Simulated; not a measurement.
Calculated with an electronic-structure code (gas phase, PBE0-D4/def2-TZVP geometries, no zero-point term in ΔE). CCSD(T)/CBS is the MP2 limit (def2-TZVPP, def2-QZVPP) plus CCSD(T) − MP2 in def2-TZVPP, frozen cores. This one scheme is used for every species. DFT in def2-TZVPP. For Ge outer-core shells are correlated without core-valence functions, which leaves a few kJ/mol of doubt a bond. Scalar relativity is left out up to krypton. Each species was taken in one conformer, which may not be the lowest.

Consider the ligand exchange at a Ge–C bond: `[CH3][Ge]([F])([F])[F]` + CH₃OH → `C[O][Ge]([F])([F])[F]` + CH₄.

```tsv
species	r2SCAN0-D4 energy (Eh)
`[CH3][Ge]([F])([F])[F]`	-2416.52151
CH₃OH	-115.69182
`C[O][Ge]([F])([F])[F]`	-2491.72520
CH₄	-40.49857
```

(1) Work out ΔE.

Largest T1 diagnostic among the species: 0.012.

## Answers

(1) ΔE = (-2491.72520) + (-40.49857) − (-2416.52151) − (-115.69182) = -0.01044 Eh = -27.4 kJ/mol. CCSD(T)/CBS gives -24.3 kJ/mol.

From BLYP to BHLYP (50 % exact exchange), in def2-TZVPP and without D4, ΔE moves by −4.1 kJ/mol. At CCSD(T), def2-SVP lies −17.7 kJ/mol from the extrapolated value and def2-TZVPP −7.2 kJ/mol.

Wall times of runs on species here (5 to 9 atoms): PBE0-D4/def2-TZVPP single point (4 runs), 0.25 to 24 s each on 2 to 4 threads; MP2/def2-QZVPP single point (2 runs), 6.5 s to 1.8 min each on 2 to 4 threads, plus one NVIDIA H100 GPU for one of the runs. The processor was AMD EPYC 9R45 (where recorded). Some hosts and some GPUs were shared, and the program was a development build.
